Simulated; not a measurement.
All-electron calculation, scalar-relativistic Kohn-Sham, LDA (Slater exchange, Perdew-Wang correlation), spin-unpolarised, spherical densities, finite nucleus; Fermi nuclear charge, rms radius of each element as measured or else 0.836 A^(1/3) + 0.57 fm. Program: a radial shooting solver on a logarithmic mesh with Libxc functionals. Response by self-consistent Sternheimer equations with the Hartree and adiabatic LDA kernel, the relativistic mass of each level held fixed and spin-orbit coupling left out. For heavy and open-shell atoms this level of theory can miss by tens of per cent. Estimate the static dipole polarisabilities of Es ([Rn] 5f11 7s2) and Hg+ ([Xe] 4f14 5d10 6s1) and the C6 coefficients of the three pairs.

Answer. alpha = 113.3 and 18.05 bohr^3; C6 = 1591 (Es-Es), 408.2 (Es-Hg+), 137.4 (Hg+-Hg+) hartree bohr^6.

Cost: of two timed runs behind this, the shorter needed 1.1 s of wall time and the longer 5.3 s, on one thread (processor not recorded).
